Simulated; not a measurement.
Species: Nb5+. Configuration: [Kr].

All-electron calculation, scalar-relativistic Kohn-Sham, PBE, spin-unpolarised, spherical densities, finite nucleus; Fermi nuclear charge, rms radius 4.324 fm. Program: a radial shooting solver on a logarithmic mesh with Libxc functionals.

Energy parts (hartree):
total: -3814.69068
kinetic: 3927.93552
electron-nucleus: -9105.61181
Hartree: 1479.74272
exchange-correlation: -116.75712

Orbitals (lengths in bohr, moments of r in powers of bohr; <r^-3> diverges for s and p1/2; r(90%) holds 90 % of the orbital's charge):
| orbital | occ. | eigenvalue (hartree) | <r^-3> | r(90%) |
|---|---|---|---|---|
| 1s | 2 | -693.5433 | - | 0.0646 |
| 2s | 2 | -99.06897 | - | 0.244 |
| 2p | 6 | -88.71491 | 2346 | 0.224 |
| 3s | 2 | -18.48745 | - | 0.655 |
| 3p | 6 | -15.10253 | 384.6 | 0.674 |
| 3d | 10 | -9.57361 | 50.67 | 0.692 |
| 4s | 2 | -4.37797 | - | 1.62 |
| 4p | 6 | -3.45466 | 58.98 | 1.79 |
| 4d | 0 | -2.10711 | 5.426 | 2.29 |
| 5s | 0 | -1.66512 | - | 3.44 |
| 5p | 0 | -1.38884 | 14.38 | 3.84 |

The highest occupied level is 4p at -94.006 eV. Summed over all electrons, <r^2> = 17.40 bohr^2, which gives a Langevin (diamagnetic) susceptibility term of -13.8 x 10^-6 cm^3/mol. The density falls to 0.001 e/bohr^3 at r = 2.72 bohr.

The calculation behind this took 2.8 s (wall time) on one thread (processor not recorded).
